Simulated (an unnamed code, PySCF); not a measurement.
System: C$_{3}$H$_{3}$ (charge -1, triplet). 
Structure (B3LYP-D3(BJ)/def2-TZVP (unnamed code) minimum search):
```xyz
6

C      0.7764     0.0035    -0.3005
C     -0.3682     0.7239     0.2261
C     -0.3765    -0.7306     0.1876
H      1.8265    -0.0107     0.0089
H     -1.0002     1.4469    -0.3062
H     -1.0166    -1.4171    -0.3820
```
Charge -1, spin multiplicity 3.

Total electronic energies in hartree. Cores are frozen in MP2, double hybrids, RPA and coupled cluster. Open shells: UHF or UKS. Spin-orbit coupling is left out. Non-relativistic unless marked X2C. 

```json
[
 {"level": "HF/STO-3G", "program": "unnamed code", "energy (Eh)": "-113.55939"},
 {"level": "RI-HF/aug-cc-pVTZ", "program": "unnamed code", "energy (Eh)": "-115.18015"},
 {"level": "SVWN5/def2-TZVPD", "program": "unnamed code", "energy (Eh)": "-114.88233"},
 {"level": "BLYP/def2-TZVPD", "program": "PySCF", "energy (Eh)": "-115.91764"},
 {"level": "TPSS-D3(BJ)/def2-TZVPD", "program": "PySCF + dftd3", "energy (Eh)": "-115.99963"},
 {"level": "r2SCAN/def2-TZVPD", "program": "unnamed code", "energy (Eh)": "-115.90010"},
 {"level": "B3LYP-D3(BJ)/def2-TZVPD", "program": "unnamed code + dftd3", "energy (Eh)": "?"},
 {"level": "B3LYP/def2-TZVPD", "program": "unnamed code", "energy (Eh)": "-115.97310"},
 {"level": "PBE0/def2-SVP", "program": "unnamed code", "energy (Eh)": "?"},
 {"level": "PBE0-D3(BJ)/def2-TZVPD", "program": "unnamed code + dftd3", "energy (Eh)": "-115.82756"},
 {"level": "BHLYP-D3(BJ)/def2-TZVPD", "program": "unnamed code + dftd3", "energy (Eh)": "-115.89146"},
 {"level": "TPSSh-D4/def2-TZVPD", "program": "PySCF + dftd4", "energy (Eh)": "-115.98663"},
 {"level": "r2SCANh/def2-TZVPD", "program": "unnamed code", "energy (Eh)": "-115.89454"},
 {"level": "r2SCAN0/def2-TZVPD", "program": "unnamed code", "energy (Eh)": "-115.88679"},
 {"level": "PW6B95-D3(BJ)/def2-TZVPD", "program": "PySCF + dftd3", "energy (Eh)": "-116.12032"},
 {"level": "LC-wPBE/def2-TZVPD", "program": "unnamed code", "energy (Eh)": "-115.88441"},
 {"level": "MP2/STO-3G", "program": "unnamed code", "energy (Eh)": "-113.69390"},
 {"level": "SCS-MP2/6-31G", "program": "unnamed code", "energy (Eh)": "?"},
 {"level": "SCS-MP2/cc-pVDZ", "program": "unnamed code", "energy (Eh)": "-115.50881"},
 {"level": "SCS-MP2/cc-pVTZ", "program": "unnamed code", "energy (Eh)": "-115.63453"},
 {"level": "CCSD/cc-pVTZ", "program": "unnamed code", "energy (Eh)": "-115.66283"},
 {"level": "X2C-CCSD(T)/cc-pVTZ-DK", "program": "unnamed code", "energy (Eh)": "-115.73115"}
]
```

Q: What belongs in the gaps?

A: 
- B3LYP-D3(BJ)/def2-TZVPD, energy (Eh): -115.97834
- PBE0/def2-SVP, energy (Eh): -115.68837
- SCS-MP2/6-31G, energy (Eh): -115.30080
